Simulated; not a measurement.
`[F][GeH2][GaH2]` + `OCC(F)(F)F` → `FC(F)(F)C[O][GaH2]` + `[F][GeH3]` at 500 K and 1 bar (cleavage of the Ga–Ge bond).

Program: an electronic-structure code. Geometries: PBE0-D4/def2-TZVP. ΔE: electronic, gas phase. CCSD(T)/CBS is the MP2 limit (def2-TZVPP, def2-QZVPP) plus CCSD(T) − MP2 in def2-TZVPP, frozen cores. For Ga, Ge outer-core shells are correlated without core-valence functions, which leaves a few kJ/mol of doubt a bond. Scalar relativity is left out up to krypton. One conformer a species, not always the lowest.

```
             species  CCSD(T)/CBS energy (Eh)  H − E (kJ/mol)  S (J/(mol·K))
   `[F][GeH2][GaH2]`              -4102.26260           120.9          390.2
        `OCC(F)(F)F`               -452.45922           192.0          375.9
`FC(F)(F)C[O][GaH2]`              -2377.01253           213.9          458.7
         `[F][GeH3]`              -2177.72589            90.4          283.2
```

H − E and S are ideal-gas, rigid-rotor, harmonic terms from PBE0-D4/def2-TZVP, for one conformer and one mirror image of each species. 1 Eh = 2625.50 kJ/mol, R = 8.31446 J/(mol·K).

Question: By hand: ΔE, ΔH, ΔS and ΔG.

Answer: ΔE = (-2377.01253) + (-2177.72589) − (-4102.26260) − (-452.45922) = -0.01660 Eh = -43.6 kJ/mol. Δ(H − E) = 213.9 + 90.4 − 120.9 − 192.0 = -8.6, so ΔH = -52.2 kJ/mol. ΔS = 458.7 + 283.2 − 390.2 − 375.9 = -24.2 J/(mol·K). ΔG = -52.2 − 500 × (-24.2)/1000 = -40.1 kJ/mol.

Question: By hand: the equilibrium constant, and the temperature at which ΔG would vanish if ΔH and ΔS stayed fixed.

Answer: log₁₀ K = −ΔG/(RT ln 10) = 4.2. ΔG = 0 at ΔH/ΔS = 2157 K.

ΔH outweighs TΔS. A doubt of 5 kJ/mol in ΔE shifts log₁₀ K by 0.5 here. Other conformers and mirror images would add mixing entropy, several J/(mol·K) or more a flexible species. Modes under 60 cm⁻¹, often nearly free rotors, make the harmonic entropy too high. These are equilibria of isolated gas molecules and say nothing of rates. Largest T1 diagnostic: 0.014 (customary marks: 0.02 for closed shells, 0.045 for open ones).

Wall times of runs on species here (5 to 11 atoms): PBE0-D4/def2-TZVPP single point (4 runs), 0.8 to 4.5 s each on 2 to 4 threads; CCSD(T)/def2-TZVPP single point (4 runs), 3.3 to 45 s each on 2 to 4 threads, plus one NVIDIA H100 GPU for 2 of the runs; CCSD(T)/def2-QZVPP single point, 14 s on one NVIDIA H100 GPU, with 2 threads; PBE0-D4/def2-TZVP vibrational analysis (4 runs), 36 s to 4.6 min each on 2 to 4 threads. They ran on various AMD EPYC and Arm Neoverse processors (where recorded). Some hosts and some GPUs were shared, so the times are rough. The program was a development build.
